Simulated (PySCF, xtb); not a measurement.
One start, two levels: GeHF, start shape: bent 150.

```xyz
3

Ge    -0.0959    -0.1293    -0.2628
H     -0.0502     1.2588    -1.0101
F      0.1461    -1.1295     1.2729
```
Charge 0, spin multiplicity 1.

With GFN2-xTB in xtb the first stationary point (minimum) lies 125.6 kJ/mol below the start; the intended bonds are there, in a shape that is bent, 92°; point group Cs.

Question: What does PBE-D3(BJ)/def2-SVP, restricted, density fitting in PySCF give from the same start?

Answer: The same connectivity: the first stationary point (minimum) lies 178.1 kJ/mol below the start; the intended bonds are there, in a shape that is bent, 95°; point group Cs.
Bonds (Å): Ge1–H2 1.632, Ge1–F3 1.776; angles (°): H2–Ge1–F3 95.2.  Bonds are judged by distance (1.2 times the sum of covalent radii, 1.32 for bridging hydrogen, 1.5 where pieces are held stiffly; atoms across a flat four-ring of two O, N, S or halogen bridges, and doubly bridged s-block atoms, are not joined).
